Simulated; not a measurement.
Ir13+, configuration [Kr] 4d10 4f13 5s2 5p3 (not the ground configuration).

All-electron calculation, scalar-relativistic Kohn-Sham, PBEsol, spin-polarised, spherical densities, finite nucleus; open shells are filled with parallel spins first (spin-orbit coupling, left out, can overturn this in heavy ions); Fermi nuclear charge, rms radius 5.4032 fm. Program: a radial shooting solver on a logarithmic mesh with Libxc functionals.

Energy parts (eV):
part                       energy
total                  -483387.09
kinetic                 537301.35
electron-nucleus      -1182808.53
Hartree                 171143.63
exchange-correlation     -9023.55

Orbitals (lengths in bohr, moments of r in powers of bohr):
1s up: occ. 1; eigenvalue (eV) -76337.36; <r^4> 4.816e-07; <r^2> 0.0004198
1s down: occ. 1; eigenvalue (eV) -76336.86; <r^4> 4.816e-07; <r^2> 0.0004198
2s up: occ. 1; eigenvalue (eV) -13572.15; <r^4> 0.00007130; <r^2> 0.006421
2s down: occ. 1; eigenvalue (eV) -13571.84; <r^4> 0.00007129; <r^2> 0.006421
2p up: occ. 3; eigenvalue (eV) -11830.67; <r^4> 0.00005702; <r^2> 0.005364
2p down: occ. 3; eigenvalue (eV) -11830.23; <r^4> 0.00005702; <r^2> 0.005364
3s up: occ. 1; eigenvalue (eV) -3373.544; <r^4> 0.002592; <r^2> 0.04150
3s down: occ. 1; eigenvalue (eV) -3372.486; <r^4> 0.002591; <r^2> 0.04149
3p up: occ. 3; eigenvalue (eV) -2864.014; <r^4> 0.002820; <r^2> 0.04243
3p down: occ. 3; eigenvalue (eV) -2862.903; <r^4> 0.002819; <r^2> 0.04242
3d up: occ. 5; eigenvalue (eV) -2302.097; <r^4> 0.002169; <r^2> 0.03514
3d down: occ. 5; eigenvalue (eV) -2301.166; <r^4> 0.002167; <r^2> 0.03512
4s up: occ. 1; eigenvalue (eV) -919.8591; <r^4> 0.05822; <r^2> 0.2009
4s down: occ. 1; eigenvalue (eV) -917.9977; <r^4> 0.05812; <r^2> 0.2008
4p up: occ. 3; eigenvalue (eV) -751.8532; <r^4> 0.07690; <r^2> 0.2282
4p down: occ. 3; eigenvalue (eV) -749.9787; <r^4> 0.07659; <r^2> 0.2279
4d up: occ. 5; eigenvalue (eV) -545.3315; <r^4> 0.1052; <r^2> 0.2585
4d down: occ. 5; eigenvalue (eV) -543.3259; <r^4> 0.1042; <r^2> 0.2576
5s up: occ. 1; eigenvalue (eV) -330.9715; <r^4> 1.137; <r^2> 0.9072
5s down: occ. 1; eigenvalue (eV) -325.5830; <r^4> 1.135; <r^2> 0.9048
4f up: occ. 7; eigenvalue (eV) -314.7848; <r^4> 0.1808; <r^2> 0.3080
4f down: occ. 6; eigenvalue (eV) -312.3812; <r^4> 0.1757; <r^2> 0.3043
5p up: occ. 3; eigenvalue (eV) -279.8897; <r^4> 1.657; <r^2> 1.092
5p down: occ. 0; eigenvalue (eV) -274.2993; <r^4> 1.675; <r^2> 1.095

The highest occupied level is 5p up at -279.89 eV. Spin moment in Bohr magnetons: 4.

The calculation behind this took 0.37 s (wall time) on one thread (processor not recorded).
